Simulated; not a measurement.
Reactions of CH₅FO₃Si (`OC(O)(O)[SiH2]F`).

Calculated with an electronic-structure code (gas phase, PBE0-D4/def2-TZVP geometries, no zero-point term in ΔE). CCSD(T)/CBS adds triple-zeta CCSD(T) − MP2 to the extrapolated MP2 energy (def2 sets, frozen cores). This one scheme is used for every species. DFT in def2-TZVPP. B3LYP here is the variant with VWN-RPA as its local correlation; programs differ in this. def2 core potentials past Kr. For I outer-core shells are correlated without core-valence functions, which leaves a few kJ/mol of doubt a bond. One conformer a species, not always the lowest.

| reaction | CCSD/CBS(def2) (kJ/mol) | B3LYP-D4 (kJ/mol) |
| --- | --- | --- |
| `OC(O)(O)[SiH2]F` + `C[SiH](F)S` → `F[SiH2][SiH](F)S` + `CC(O)(O)O` | 23 | 26 |
| `OC(O)(O)[SiH2]F` + `BN(C)C` → `BN(C)[SiH2]F` + `CC(O)(O)O` | -124 | -109 |
| `OC(O)(O)[SiH2]F` + `OBS` → `F[SiH2]OBS` + `OC(O)O` | -140 | -135 |
| `OC(O)(O)[SiH2]F` + NH₃ → `NC(O)(O)[SiH2]F` + H₂O | 1 | 5 |
| `OC(O)(O)[SiH2]F` + `C[SiH2]N` → `C[SiH2]N[SiH2]F` + `OC(O)O` | -115 | -108 |
| `OC(O)(O)[SiH2]F` → `O[SiH2]OC(O)F` | -103 | -102 |
| `OC(O)(O)[SiH2]F` + `COCI` → `COC[SiH2]F` + `OC(O)(O)I` | 12 | 2 |
| `OC(O)(O)[SiH2]F` → `OC(O)(F)O[SiH3]` | 37 | 35 |
| `OC(O)(O)[SiH2]F` + H₂ → `OC(O)(O)[SiH3]` + H–F | 112 | 118 |
| `OC(O)(O)[SiH2]F` + PH₃ → `F[SiH2]P` + `OC(O)O` | -46 | -41 |

**Question.** Give the CCSD(T)/CBS values in the same order. (Best estimate.)

**Answer.** The calculation gave: 23, -121, -136, 0, -113, -100, 11, 39, 113, -45 kJ/mol.

Largest T1 diagnostic: 0.013, for `OBS`.

Wall-clock times of runs on species here (2 to 13 atoms): PBE0-D4/def2-TZVPP single point (24 runs), 0.05 to 8.5 s each; B3LYP-D4/def2-TZVPP single point (24 runs), 0.1 to 13 s each; PBE0-D4/def2-TZVP vibrational analysis (14 runs), 0.15 s to 5 min each; CCSD(T)/def2-TZVPP single point (24 runs), 0.1 s to 7.5 min each. They ran on 2 to 4 threads of various AMD EPYC, Arm Neoverse and Intel Xeon processors (where recorded). Some hosts were shared, so the times are rough. The program was a development build.
